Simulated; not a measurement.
Ionisation ladder of protactinium, from Pa I to Pa IV. Each ion is in the ground configuration listed by NIST, and IE = E(next ion) - E(this ion). Calculated with a radial shooting solver on a logarithmic mesh with Libxc functionals: scalar-relativistic Kohn-Sham, r2SCAN, spin-polarised, spherical densities, finite nucleus; open shells are filled with parallel spins first (spin-orbit coupling, left out, can overturn this in heavy ions); meta-GGA in the generalised Kohn-Sham scheme; Fermi nuclear charge, rms radius 5.6995 fm.

Pa I: configuration [Rn] 5f2 6d1 7s2; E (hartree) -27193.8328; IE, Delta-SCF (eV) 5.646; <r> HOMO (bohr) 1.60; IE, NIST (eV) 5.9; kind semi-emp.; error (eV) -0.244
Pa II: configuration [Rn] 5f2 7s2; E (hartree) -27193.6253; IE, Delta-SCF (eV) 12.110; <r> HOMO (bohr) 3.85; IE, NIST (eV) 11.9; kind semi-emp.; error (eV) +0.210
Pa III: configuration [Rn] 5f2 6d1; E (hartree) -27193.1803; IE, Delta-SCF (eV) 17.921; <r> HOMO (bohr) 2.76; IE, NIST (eV) 18.6; kind semi-emp.; error (eV) -0.679
Pa IV: configuration [Rn] 5f2; E (hartree) -27192.5217; IE, Delta-SCF (eV) 31.005; <r> HOMO (bohr) 1.47; IE, NIST (eV) 30.9; kind semi-emp.; error (eV) +0.105

Reference values: NIST Atomic Spectra Database (exp. = measured, semi-emp. = semi-empirical, theory = theoretical value adopted there). Errors are taken from the NIST values before rounding. The ionisation energy per charge of the ion left behind rises most, in proportion, at Pa IV ([Rn] 5f2), from 5.974 to 7.751 eV. Against the entries that are not theoretical the mean signed error is -1.4 % and the largest -4.1 %. Open shells are spherical and high-spin; term and fine-structure splittings are not resolved. Spin-orbit splitting is averaged out at the scalar-relativistic level.

Cost: 5 timed runs behind this needed 0.28 to 4.1 s of wall time each (median 0.31 s), on one thread (processor not recorded).
